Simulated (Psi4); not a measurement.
C5H10N (SMILES C[C]=NC(C)C), doublet, geometry from GFN2-xTB.

Psi4 was given this input:
```
memory 2 GB

molecule mol {
0 2
  C     2.670899    0.279075    0.543485
  C     1.200114    0.307576    0.508086
  N     0.460203    0.115121   -0.464430
  C    -0.971874    0.126020   -0.518744
  C    -1.630740    0.609295    0.776100
  C    -1.448310   -1.280574   -0.888600
  H     3.033960    1.251467    0.874806
  H     3.116674    0.042139   -0.427941
  H     2.992035   -0.462417    1.274317
  H    -1.235074    0.811400   -1.336724
  H    -1.371270   -0.060744    1.592464
  H    -1.279177    1.607894    1.024165
  H    -2.711302    0.631085    0.661402
  H    -2.524092   -1.283783   -1.043262
  H    -0.959692   -1.614109   -1.800607
  H    -1.204019   -1.977136   -0.089578
}

set basis def2-sv(p)
set reference uhf

energy('ccsd')
print_variables()
```

What does this run give for the coupled-cluster correlation energy (without the perturbative part), number of basis functions, nuclear repulsion energy, SCF-reference <S^2>, MP2 correlation energy?


- coupled-cluster correlation energy (without the perturbative part): -0.8557 Eh
- number of basis functions: 104
- nuclear repulsion energy: 230.0057 Eh
- SCF-reference <S^2>: 0.822
- MP2 correlation energy: -0.7862 Eh

These values belong to the state on which the SCF converged, which isn't shown to be the lowest.
